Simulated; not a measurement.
Results of a calculation; reference values are marked as such.
Species: Lr2+. Configuration: [Xe] 4f14 5d10 5f14 6s1 6p6 7s1 7p1 (not the ground configuration). Level of theory: scalar-relativistic Kohn-Sham, Wu-Cohen GGA, spin-polarised, spherical densities, point nucleus; open shells are filled with parallel spins first (spin-orbit coupling, left out, can overturn this in heavy ions) (a radial shooting solver on a logarithmic mesh with Libxc functionals).

Unscreened Slater integrals over Kohn-Sham orbitals (cm^-1). They are taken over the spin-up orbitals. Empty in this configuration: 6d.

integral,value
"F0(7p,7p)",54046
"F2(7p,7p)",30130
"F0(7p,7s)",59874
"G1(7p,7s)",33143
"F0(7p,5f)",69608
"F2(7p,5f)",11880
"G2(7p,5f)",3151.5
"G4(7p,5f)",2828.6
"F0(7p,6p)",67169
"F2(7p,6p)",17738
"G0(7p,6p)",3223.0
"G2(7p,6p)",4529.9
"F0(7p,6d)",63233
"F2(7p,6d)",25782
"G1(7p,6d)",15379
"G3(7p,6d)",11936
"F0(7s,7s)",69895
"F0(7s,5f)",88089
"G3(7s,5f)",4874.6
"F0(7s,6p)",84129
"G1(7s,6p)",10040
"F0(7s,6d)",76721
"G2(7s,6d)",29763
"F0(5f,5f)",206350
"F2(5f,5f)",102790
"F4(5f,5f)",67363
"F6(5f,5f)",49572
"F0(5f,6p)",155540
"F2(5f,6p)",65953
"G2(5f,6p)",39511
"G4(5f,6p)",29722
"F0(5f,6d)",111290
"F2(5f,6d)",33474
"F4(5f,6d)",17010
"G1(5f,6d)",15764
"G3(5f,6d)",12482
"G5(5f,6d)",9589.0
"F0(6p,6p)",135110
"F2(6p,6p)",74023
"F0(6p,6d)",104280
"F2(6p,6d)",49240
"G1(6p,6d)",53534
"G3(6p,6d)",33535
"F0(6d,6d)",89169
"F2(6d,6d)",47392
"F4(6d,6d)",31509

Derived for the open shells (J is the average intra-shell exchange parameter used in DFT+U). 7p: J = F2/5 = 6026 cm^-1.

Timing: the calculation behind this took 0.57 s (wall time) on one thread (processor not recorded).
